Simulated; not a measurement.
Values are calculated unless marked as measured or tabulated.
Yb LXIII, 8 electrons, occupied as [He] 2s2 2p4. Level of theory: Dirac Kohn-Sham, exchange-only PBE, spin-unpolarised, spherical densities, finite nucleus; open shells fill j = l - 1/2 first; Fermi nuclear charge, rms radius 5.3108 fm (a radial shooting solver on a logarithmic mesh with Libxc functionals).

Unscreened Slater integrals over Kohn-Sham orbitals (eV). Large and small components are both included.

F0(2p3/2,2p3/2): 336.12
F2(2p3/2,2p3/2): 160.68
F0(2p3/2,2p1/2): 352.62
G2(2p3/2,2p1/2): 156.96
F0(2p3/2,2s1/2): 317.19
G1(2p3/2,2s1/2): 178.37
F0(2p3/2,1s1/2): 455.59
G1(2p3/2,1s1/2): 81.330
F0(2p1/2,2p1/2): 372.73
F0(2p1/2,2s1/2): 330.87
G1(2p1/2,2s1/2): 172.65
F0(2p1/2,1s1/2): 514.04
G1(2p1/2,1s1/2): 91.110
F0(2s1/2,2s1/2): 305.76
F0(2s1/2,1s1/2): 439.26
G0(2s1/2,1s1/2): 51.513
F0(1s1/2,1s1/2): 1315.5

The calculation behind this took 0.04 s of wall time on one thread (processor not recorded).
